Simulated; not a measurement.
Reactions of C$_{2}$H$_{8}$AlNSi (`C=CN[SiH2][AlH2]`).

Computed with an electronic-structure code on PBE0-D4/def2-TZVP structures; ΔE is electronic, products minus reactants. CBS: MP2 limit from def2 TZ/QZ plus the TZ coupled-cluster correction, frozen cores. This one scheme is used for every species. Double bonds are as drawn, so ΔE can hold a change between cis and trans. Scalar relativity is left out up to krypton. Each species was taken in one conformer, which may not be the lowest.

Q: Order these by ΔE at CCSD(T)/CBS, lowest first. (An estimate is asked.)
A. `C=CN[SiH2][AlH2]` + orthosilicic acid → `O[Si](O)(O)[O][AlH2]` + `C=CN[SiH3]`
B. `C=CN[SiH2][AlH2]` + `[SiH3]S` → `[AlH2][S][SiH3]` + `C=CN[SiH3]`
C. `C=CN[SiH2][AlH2]` + `O/C=C/[SiH3]` → `O/C=[C](\[AlH2])[SiH3]` + `C=CN[SiH3]`
D. `C=CN[SiH2][AlH2]` + `[CH3][Zn][NH2]` → `C=C[NH][Zn][CH3]` + `N[SiH2][AlH2]`
E. `C=CN[SiH2][AlH2]` + `B[SiH2]C=O` → `O=C[SiH2][SiH2][AlH2]` + `BNC=C`
F. `C=CN[SiH2][AlH2]` + `[SiH3]S` → `C=CS[SiH3]` + `N[SiH2][AlH2]`
G. `C=CN[SiH2][AlH2]` + `NBO` → `OB[NH][AlH2]` + `C=CN[SiH3]`
H. `C=CN[SiH2][AlH2]` + `SBS` → `[AlH2][S]BS` + `C=CN[SiH3]`

A: A (-114.0 kJ/mol), E (-95.1 kJ/mol), B (-79.6 kJ/mol), H (-57.0 kJ/mol), G (-38.4 kJ/mol), C (+19.1 kJ/mol), D (+49.2 kJ/mol), F (+57.5 kJ/mol).

Largest T1 diagnostic: 0.016, for `B[SiH2]C=O`.

Wall-clock times of runs on species here: PBE0-D4/def2-TZVP vibrational analysis (16 runs), 28 s to 6 min each. They ran on 2 to 4 threads of various AMD EPYC, Arm Neoverse and Intel Xeon processors (where recorded), plus one NVIDIA H100 GPU for one of the runs. Some shared hosts and GPUs; development build.
